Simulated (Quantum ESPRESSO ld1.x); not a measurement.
Am36+, configuration [Xe] 4f3 6s2 (not the ground configuration).

Calculated with ld1.x of Quantum ESPRESSO 7.5: Dirac Kohn-Sham, PW91, spin-unpolarised, spherical densities, point nucleus; open shells are shared between the two j in proportion to 2j + 1.

Energy parts (eV):
total: -808066
kinetic: 1017928
electron-nucleus: -2024201
Hartree: 210312
exchange-correlation: -12105

Orbitals (lengths in bohr, moments of r in powers of bohr; <r^-3> diverges for s and p1/2; r(90%) holds 90 % of the orbital's charge):
orbital,occ.,eigenvalue (eV),<1/r>,<r^-3>,<r^4>,r(90%),small-component weight
1s1/2,2,-126833,130.7,-,1.642e-07,0.0241,1.38e-01
2s1/2,2,-25210.5,33.23,-,0.00002195,0.0853,3.26e-02
2p1/2,2,-24373.6,33.09,-,0.00001246,0.0737,3.28e-02
2p3/2,4,-19879.1,23.64,39690,0.00002488,0.0878,2.73e-02
3s1/2,2,-7558.03,12.08,-,0.0007655,0.206,1.13e-02
3p1/2,2,-7183.62,11.96,-,0.0006458,0.198,1.13e-02
3p3/2,4,-6129.75,9.468,10100,0.001056,0.224,9.70e-03
3d3/2,4,-5553.43,9.352,1796,0.0006601,0.200,9.56e-03
3d5/2,6,-5343.89,8.870,1358,0.0007573,0.207,9.17e-03
4s1/2,2,-2943.60,5.437,-,0.01304,0.416,4.57e-03
4p1/2,2,-2775.05,5.333,-,0.01285,0.415,4.48e-03
4p3/2,4,-2460.83,4.479,3101,0.01912,0.458,3.92e-03
4d3/2,4,-2200.55,4.339,540.0,0.01799,0.454,3.74e-03
4d5/2,6,-2139.98,4.171,400.0,0.01993,0.465,3.60e-03
4f5/2,1.28571,-1817.35,3.977,107.7,0.01516,0.438,3.30e-03
4f7/2,1.71429,-1799.32,3.916,100.9,0.01585,0.443,3.25e-03
5s1/2,2,-1457.23,2.818,-,0.1388,0.746,2.06e-03
5p1/2,2,-1380.06,2.748,-,0.1471,0.758,1.99e-03
5p3/2,4,-1267.24,2.415,1140,0.2019,0.820,1.80e-03
5d3/2,0,-1148.08,2.311,195.8,0.2221,0.843,1.68e-03
5d5/2,0,-1126.26,2.246,145.4,0.2398,0.859,1.64e-03
6s1/2,2,-868.133,1.699,-,0.9418,1.20,1.12e-03
6p1/2,0,-829.274,1.658,-,1.022,1.22,1.09e-03
6p3/2,0,-777.194,1.500,535.1,1.318,1.30,1.01e-03

The highest occupied level is 6s1/2 at -868.13 eV. The configuration is held as typed, so some empty levels lie below it. The density falls to 0.001 e/bohr^3 at r = 1.66 bohr. Summed over all electrons, <r^2> = 7.231 bohr^2, which gives a Langevin (diamagnetic) susceptibility term of -5.73 x 10^-6 cm^3/mol.

Cost: the run behind this took 0.85 s (wall time) on one thread (processor not recorded).
